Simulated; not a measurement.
All-electron atom: neutral bohrium in [Hg] 5f14 6p4 6d5 7s2 7p2 (not the ground configuration). Method: Dirac Kohn-Sham, PBE, spin-unpolarised, spherical densities, finite nucleus; open shells are shared between the two j in proportion to 2j + 1; Fermi nuclear charge, rms radius 5.97 fm (estimated from 0.836 A^(1/3) + 0.57 fm); computed with a radial shooting solver on a logarithmic mesh with Libxc functionals.

Normalised radial functions P(r) = r R(r) (large component), r in bohr:

r           7s1/2    6d5/2
0.001743   0.0575   0.0001
0.002839   0.0650   0.0002
0.004662   0.0626   0.0008
0.007595   0.0399   0.0030
0.01247   -0.0121   0.0105
0.02032   -0.0760   0.0328
0.03337   -0.0842   0.0873
0.05436    0.0342   0.1672
0.08926    0.1284   0.1642
0.1454    -0.0805  -0.0793
0.2388    -0.1095  -0.2457
0.389      0.2458   0.1876
0.6388    -0.1674   0.2962
1.041     -0.2556  -0.4522
1.709      0.5426  -0.7999
2.784      0.6581  -0.4568
4.571      0.2158  -0.1094
7.447      0.0203  -0.0093
12.23      0.0003  -0.0001

7s1/2: eigenvalue -11.475 eV, 6 radial nodes at r = 0.0113, 0.0489, 0.127, 0.274, 0.562, 1.23 bohr, <r> = 2.61 bohr, 90 % of the charge inside 3.77 bohr. 6d5/2: eigenvalue -10.233 eV, 3 radial nodes at r = 0.129, 0.330, 0.795 bohr, <r> = 1.97 bohr, 90 % of the charge inside 2.97 bohr.

Run time: the calculation behind this took 0.26 s of wall time on one thread (processor not recorded).
